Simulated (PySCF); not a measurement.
A series of derivatives of [BH3-][AsH3+]

Parent skeleton `[BH3-:1][AsH3+:2]`; one hydrogen on atom 1 is replaced by X. Hydrogens on one atom are averaged.

Theoretical values (PySCF 2.14): shieldings: GIAO PBE0/pcSseg-1, structure optimised with PBE0-D3(BJ)/def2-SVP. One computed conformer, fast rotation and ring inversion assumed for equivalent nuclei, no solvent model, non-relativistic Hamiltonian.

Chemical shifts δ = σref − σ; 11B (σ = 100.73 ppm) against BF3·OEt2; 75As (σ = 1910.42 ppm) vs AsH3; TMS for 1H (σ = 31.27 ppm), all at this level.

Parent (X = H): B1 -44.4, As2 287.6, H(B1) 1.42, H(As2) 4.13 ppm. Effects are Δδ = δ(X) − δ(H), positive for deshielding.

Q: Give Δδ (ppm) for X = CH2CN, propynyl, CH2OCH3.

A: 
```tsv
X	SMILES	B1	As2	H(B1)	H(As2)
CH2CN	N#CC[BH2-][AsH3+]	+13.4	-14.3	+0.76	+0.16
propynyl	CC#C[BH2-][AsH3+]	+7.3	-18.7	+1.01	-0.05
CH2OCH3	COC[BH2-][AsH3+]	+12.2	-23.4	+0.78	-0.12
```

Q: Which position responds most, and to which substituents?

A: As2: from -23.4 ppm with CH2OCH3 to -14.3 ppm with CH2CN.

Run times: 4 timed runs behind this (PBE0/pcSseg-1 NMR shielding; inputs of 8 to 15 atoms) took 4.1 to 17 s of wall time each, on one thread of Arm Neoverse V1 or Arm Neoverse V2 (where recorded). Some hosts were shared, so the times are rough.
